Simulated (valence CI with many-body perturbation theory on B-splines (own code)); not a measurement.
# E1 transitions of Mt⁹⁶⁺

Method: configuration interaction combined with many-body perturbation theory (CI+MBPT): three valence electrons over a frozen Dirac-Fock core [Ne], radial functions for each j: 11 s, 11 p, 10 d, 8 f, 5 g, 2 h, with the one-electron correlation potential Σ1 (screened to all orders), the two-electron term Σ2, the three-electron term Σ3, Breit, model QED; selected single and double excitations, second order for the rest, scaled by the run's own slope (own B-spline code, finite nucleus).

No measured spectrum was set against this ion. As an estimate, large intervals hold to a few tenths of a per cent, small ones and those within an open d or f shell to about a per cent.

Lines 51 to 100 of 568 in falling wavelength, among levels below 769.98 Ry, chosen from the strongest by gf and those to the six lowest levels. Wavelengths and rates use the calculated energies. Electric multipoles are in the length gauge, E1 and E2 with the static RPA response of the core. Weak lines are less certain than strong ones. Lines between different terms over intervals too small for the method are left out, as are lines whose strength nearly cancels. The highest levels of a list are the least certain.

Levels are named by their leading jj configuration (3d3/2^4 stands for four electrons in 3d with j = 3/2), which in mixed levels can hold well under half, so a name can repeat and another be missing. Letters in brackets count levels of one name in rising energy.

```
λ vac (Å)                          Upper                          Lower   A (s⁻¹)  log gf  Branch %
    15.26      (3d3/2 3d5/2^2) J=7/2 [b]  (3p3/2 3d3/2 3d5/2) J=5/2 [d]  1.38e+12   -0.41       1.7
    15.20         (3p3/2 3d5/2^2) J=11/2          (3p3/2^2 3d5/2) J=9/2  1.37e+12   -0.24       1.4
    15.18         (3d3/2 3d5/2^2) J=11/2  (3p3/2 3d3/2 3d5/2) J=9/2 [b]  3.39e+12    0.15       4.5
    15.13     (3s 3d3/2 3d5/2) J=7/2 [b]     (3s 3p3/2 3d3/2) J=5/2 [c]  2.19e+12   -0.22       1.5
    15.12  (3p1/2 3d3/2 3d5/2) J=5/2 [b]  (3p1/2 3p3/2 3d3/2) J=3/2 [b]  9.79e+11   -0.70       0.9
    15.12     (3s 3d3/2 3d5/2) J=5/2 [b]     (3s 3p3/2 3d3/2) J=5/2 [c]  8.38e+11   -0.76       0.5
    15.10             (3s 3d5/2^2) J=3/2     (3s 3p3/2 3d5/2) J=3/2 [b]  1.27e+12   -0.76      16.5
    15.10          (3d3/2 3d5/2^2) J=5/2  (3p3/2 3d3/2 3d5/2) J=3/2 [b]  2.52e+12   -0.29       2.9
    15.08      (3p3/2 3d5/2^2) J=7/2 [b]      (3p3/2^2 3d5/2) J=5/2 [b]  4.99e+12    0.13       4.6
    15.07          (3p1/2 3d5/2^2) J=7/2  (3p1/2 3p3/2 3d5/2) J=5/2 [b]  2.57e+12   -0.15      51.0
    15.02          (3p1/2 3d5/2^2) J=5/2  (3p1/2 3p3/2 3d5/2) J=3/2 [b]  8.06e+11   -0.79      15.6
    15.01  (3p3/2 3d3/2 3d5/2) J=7/2 [b]          (3p3/2^2 3d3/2) J=7/2  1.33e+12   -0.44       0.8
    14.98         (3s 3p1/2 3d5/2) J=3/2         (3s 3p1/2 3p3/2) J=1/2  1.88e+12   -0.60      39.0
    14.97      (3d3/2^2 3d5/2) J=5/2 [a]          (3p3/2 3d3/2^2) J=5/2  8.33e+11   -0.77       0.5
    14.95     (3s 3p1/2 3d5/2) J=5/2 [a]         (3s 3p1/2 3p3/2) J=5/2  7.25e+10   -1.84       2.8
    14.94  (3p3/2 3d3/2 3d5/2) J=5/2 [a]      (3p3/2^2 3d3/2) J=3/2 [a]  8.44e+11   -0.77       0.5
    14.88      (3d3/2 3d5/2^2) J=7/2 [a]  (3p3/2 3d3/2 3d5/2) J=5/2 [a]  8.61e+11   -0.64       1.0
    14.86  (3p3/2 3d3/2 3d5/2) J=3/2 [c]      (3p3/2^2 3d3/2) J=3/2 [b]  1.81e+12   -0.62       1.0
    14.85      (3p3/2 3d5/2^2) J=5/2 [b]          (3p3/2^2 3d5/2) J=3/2  1.56e+12   -0.51       1.4
    14.83             (3s 3d5/2^2) J=9/2     (3s 3p3/2 3d5/2) J=7/2 [a]  2.86e+12   -0.02      52.9
    14.81     (3s 3d3/2 3d5/2) J=5/2 [b]     (3s 3p3/2 3d3/2) J=3/2 [b]  1.31e+12   -0.59       0.8
    14.81      (3p3/2 3d5/2^2) J=5/2 [a]          (3p3/2^2 3d5/2) J=7/2  1.04e+12   -0.69       1.0
    14.81      (3d3/2 3d5/2^2) J=7/2 [b]  (3p3/2 3d3/2 3d5/2) J=9/2 [b]  5.55e+11   -0.84       0.7
    14.78      (3d3/2^2 3d5/2) J=5/2 [a]      (3p3/2 3d3/2^2) J=3/2 [a]  1.41e+12   -0.56       0.9
    14.77          (3d3/2^2 3d5/2) J=9/2          (3p3/2 3d3/2^2) J=7/2  2.43e+12   -0.10       1.6
    14.77      (3p3/2 3d5/2^2) J=7/2 [a]          (3p3/2^2 3d5/2) J=9/2  5.93e+11   -0.81       0.6
    14.77  (3p1/2 3d3/2 3d5/2) J=5/2 [a]  (3p1/2 3p3/2 3d3/2) J=3/2 [a]  1.26e+12   -0.61      20.7
    14.76             (3s 3d5/2^2) J=3/2         (3s 3p3/2 3d5/2) J=1/2  1.25e+12   -0.79      16.3
    14.76      (3p3/2 3d5/2^2) J=7/2 [a]          (3p3/2^2 3d5/2) J=7/2  7.42e+11   -0.71       0.7
    14.75         (3s 3p3/2 3d5/2) J=1/2             (3s 3p3/2^2) J=1/2  2.67e+12   -0.76      48.4
    14.73             (3s 3d5/2^2) J=7/2     (3s 3p3/2 3d5/2) J=7/2 [b]  1.34e+12   -0.46      18.7
    14.73  (3p3/2 3d3/2 3d5/2) J=5/2 [d]      (3p3/2^2 3d3/2) J=3/2 [b]  2.55e+12   -0.30       1.4
    14.71      (3p1/2 3d3/2 3d5/2) J=9/2      (3p1/2 3p3/2 3d3/2) J=7/2  2.19e+12   -0.15      89.5
    14.71      (3d3/2 3d5/2^2) J=7/2 [b]  (3p3/2 3d3/2 3d5/2) J=5/2 [c]  6.61e+11   -0.77       0.8
    14.71          (3d3/2^2 3d5/2) J=7/2          (3p3/2 3d3/2^2) J=5/2  1.90e+12   -0.31       1.2
    14.70          (3d3/2^2 3d5/2) J=7/2          (3p3/2 3d3/2^2) J=7/2  5.87e+11   -0.82       0.4
    14.68          (3p3/2 3d5/2^2) J=9/2          (3p3/2^2 3d5/2) J=9/2  2.62e+12   -0.07       2.5
    14.67          (3p3/2 3d5/2^2) J=9/2          (3p3/2^2 3d5/2) J=7/2  1.57e+12   -0.30       1.5
    14.66     (3s 3p3/2 3d5/2) J=5/2 [a]             (3s 3p3/2^2) J=5/2  1.89e+12   -0.44       9.1
    14.66          (3p1/2 3d5/2^2) J=9/2  (3p1/2 3p3/2 3d5/2) J=7/2 [b]  1.46e+12   -0.33      32.7
    14.66  (3p3/2 3d3/2 3d5/2) J=7/2 [c]          (3p3/2^2 3d3/2) J=5/2  3.66e+12   -0.03       2.0
    14.66          (3p3/2^2 3d5/2) J=3/2                (3p3/2^3) J=3/2  3.43e+12   -0.35       1.6
    14.65      (3d3/2^2 3d5/2) J=5/2 [b]      (3p3/2 3d3/2^2) J=3/2 [b]  2.40e+12   -0.33       1.5
    14.63  (3p3/2 3d3/2 3d5/2) J=5/2 [c]          (3p3/2^2 3d3/2) J=5/2  1.83e+12   -0.45       1.0
    14.63     (3s 3d3/2 3d5/2) J=7/2 [a]     (3s 3p3/2 3d3/2) J=5/2 [b]  2.84e+12   -0.14       2.8
    14.63      (3p3/2 3d5/2^2) J=5/2 [b]      (3p3/2^2 3d5/2) J=5/2 [a]  2.45e+12   -0.33       2.2
    14.61      (3p3/2 3d5/2^2) J=3/2 [a]      (3p3/2^2 3d5/2) J=5/2 [a]  2.47e+12   -0.50       2.3
    14.61  (3p3/2 3d3/2 3d5/2) J=1/2 [b]      (3p3/2^2 3d3/2) J=3/2 [b]  2.80e+12   -0.75       1.5
    14.61          (3p3/2 3d5/2^2) J=1/2          (3p3/2^2 3d5/2) J=1/2  4.77e+12   -0.52       4.4
    14.59          (3d3/2^2 3d5/2) J=3/2      (3p3/2 3d3/2^2) J=3/2 [a]  1.37e+12   -0.76       0.8
```

Question: How does gf follow from A for the line at 15.07 Å?

Answer: gf = 1.4992 × (2J+1)_upper × A / σ², with σ = 6634425 cm⁻¹ and 2J+1 = 8: gf = 0.700.

Time and hardware: the calculation behind this took 83 s of wall time on one thread of Arm Neoverse V1. The host was shared with other jobs, which can slow a run.
